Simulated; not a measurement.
The numbers below are computed, except where a source is named.
Problem. These are the eigenvalues of the occupied orbitals of an atom or ion with whole-number occupations (hartree). Code: a radial shooting solver on a logarithmic mesh with Libxc functionals. Model: scalar-relativistic Kohn-Sham, BLYP, spin-polarised, spherical densities, finite nucleus; Fermi nuclear charge, rms radius of each element as measured or else 0.836 A^(1/3) + 0.57 fm.

| orbital | eigenvalue |
|---|---|
| 1s up | -3828.069 |
| 1s down | -3828.067 |
| 2s up | -704.7376 |
| 2s down | -704.7364 |
| 2p up | -594.3766 |
| 2p down | -594.3746 |
| 3s up | -175.8531 |
| 3s down | -175.8515 |
| 3p up | -144.8325 |
| 3p down | -144.8307 |
| 3d up | -115.9749 |
| 3d down | -115.9732 |
| 4s up | -44.16977 |
| 4s down | -44.16701 |
| 4p up | -34.01433 |
| 4p down | -34.01144 |
| 4d up | -23.14226 |
| 4d down | -23.13908 |
| 4f up | -11.39064 |
| 4f down | -11.38723 |
| 5s up | -10.26852 |
| 5s down | -10.26121 |
| 5p up | -7.22969 |
| 5p down | -7.22243 |
| 5d up | -3.89979 |
| 5d down | -3.88746 |
| 6s up | -2.58992 |
| 6s down | -2.53886 |
| 6p up | -1.85453 |
| 6p down | -1.79794 |

Which element is it, and in what charge state? The configuration may be excited. Open shells, if any, are filled with parallel spins first.

Solution. Z = 88, radium, charge +4: Ra4+ in [Hg] 6p4. The list shows which subshells hold electrons but not how many an open one holds; the 1s level, -3828.1 hartree, gives Z - s = 87.5 by -(Z - s)^2/2, which with screening and relativity narrows Z to a few neighbours, and the depths of the outer levels then fix element, charge and occupations together.

Timing: the calculation behind this took 0.32 s of wall time on one thread (processor not recorded).
